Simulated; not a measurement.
One geometry of GeH2MeEt (C3H10Ge), several levels of theory.

```yaml
crystal:
  periodic: [false, false, false]
  atoms:
    - {symbol: C, position_ang: [-0.478267, 2.338210, -0.245235]}
    - {symbol: C, position_ang: [-0.396692, -0.912422, -0.293703]}
    - {symbol: C, position_ang: [0.304731, -2.205267, 0.130873]}
    - {symbol: Ge, position_ang: [0.491476, 0.732219, 0.355079]}
    - {symbol: H, position_ang: [0.554094, 0.702228, 1.912166]}
    - {symbol: H, position_ang: [1.955531, 0.769779, -0.178234]}
    - {symbol: H, position_ang: [0.022555, 3.257293, 0.116550]}
    - {symbol: H, position_ang: [-1.516314, 2.329153, 0.141900]}
    - {symbol: H, position_ang: [-0.516507, 2.373164, -1.352044]}
    - {symbol: H, position_ang: [-0.459055, -0.838679, -1.400846]}
    - {symbol: H, position_ang: [-1.444408, -0.888523, 0.076379]}
    - {symbol: H, position_ang: [-0.221617, -3.105997, -0.249853]}
    - {symbol: H, position_ang: [1.346985, -2.250942, -0.248747]}
    - {symbol: H, position_ang: [0.357490, -2.300227, 1.235706]}
basis:
  gaussian: {orbitals: def2-TZVP, initial_orbitals: start.molden}
correlation: {method: mp2}
scf: {omitted_lower_state_checks: [starts]}
output: {orbitals: {seedname: orbitals}}
```

The file start.molden holds the orbitals of an earlier run on this structure, at another level or in another basis.

```sh
$ dft run in.yaml --threads 4 --pin off --events-out ev --progress --plain --max-ram 4787MiB
```

Output, abridged:

```
Functional definition: HF
1415 factors; integrals over basis functions are off by at most 1.4e-3 eV
mean field evaluation 1: about -59723.5765 eV, gradient 2.9e1 eV
mean field evaluation 2: about -59724.3541 eV, gradient 8.6e-1 eV
mean field evaluation 4: about -59724.4995 eV, gradient 4.3e-3 eV
mean field evaluation 8: about -59724.4995 eV, gradient 2.0e-6 eV
mean field -59724.49952075 eV, -2194.8348746679 hartree, gradient 1.9e-6 eV, S^2 0.000000; 0 other end points of the search recorded, 0 dependent functions left out
12 core orbitals not correlated: weight in the atoms' cores, before any rotation towards them, 1.000 or more for the frozen orbitals, at most 0.000 for the correlated occupied ones
reference -59724.49952075 eV, -2194.8348746679 hartree; 18, 18 occupied and 171, 171 virtual orbitals, 1415 factors
second order -21.16696019 eV of doubles, -0.00000000 eV of singles
Total energy: -59745.66648094 eV, -2195.6127461073 hartree
Checks for a lower state left out: starts
```

It took 2.5 s on 4 threads of Arm Neoverse V1 on a shared host.

As the first input, with `gaussian: {orbitals: def2-SVP, initial_orbitals: start.molden}`, `hamiltonian: {xc: pbe0, dispersion: d4}` and without the key `correlation` (abridged; 1.4 s):

```
Functional definition: PBE0
mean field -59771.99802250 eV, -2196.5804124114 hartree, gradient 8.5e-5 eV, S^2 0.000000
Total energy: -59772.20681849 eV, -2196.5880855224 hartree
Checks for a lower state left out: starts
```

The first input with `gaussian: {orbitals: def2-SVP, initial_orbitals: start.molden}`, `correlation: {method: ccsd_t}` (abridged; 14 s):

```
Functional definition: HF
mean field -59713.87628916 eV, -2194.4444781076 hartree, gradient 3.6e-6 eV, S^2 0.000000
12 core orbitals not correlated: weight in the atoms' cores, before any rotation towards them, 1.000 or more for the frozen orbitals, at most 0.000 for the correlated occupied ones
second order -18.47349410 eV of doubles, -0.00000000 eV of singles
cycle   1  -19.27073023 eV  change   -8.0e-1 eV  update   9.2e-2
cycle   2  -19.85322348 eV  change   -5.8e-1 eV  update   2.8e-2
cycle   3  -19.92581769 eV  change   -7.3e-2 eV  update   1.1e-2
cycle   4  -19.92918059 eV  change   -3.4e-3 eV  update   2.6e-3
cycle   5  -19.92923475 eV  change   -5.4e-5 eV  update   7.2e-4
cycle   6  -19.92907795 eV  change    1.6e-4 eV  update   2.1e-4
cycle   7  -19.92909739 eV  change   -1.9e-5 eV  update   5.7e-5
cycle   8  -19.92909476 eV  change    2.6e-6 eV  update   1.8e-5
perturbative correction -0.57246005 eV, -0.0210375188 hartree
Total energy: -59734.37784397 eV, -2195.1978963504 hartree
Checks for a lower state left out: starts
```

As the first input, with `hamiltonian: {xc: {name: r2SCAN0}, dispersion: d4}` and without the key `correlation` (abridged; 4.8 s):

```
Functional definition: r2SCAN0
mean field -59790.72802510 eV, -2197.2687273112 hartree, gradient 1.8e-5 eV, S^2 0.000000
Total energy: -59790.80113650 eV, -2197.2714141059 hartree
Checks for a lower state left out: starts
```

Geometry: PBE-D4/def2-SVP.

Correlated methods freeze 12 core orbitals; core or outer-core shells of Ge are correlated, in sets that lack core-valence functions. Another isomer (singlet) lies 0.41 eV lower at PBE0-D4/def2-TZVP; other spin states weren't run for this one.
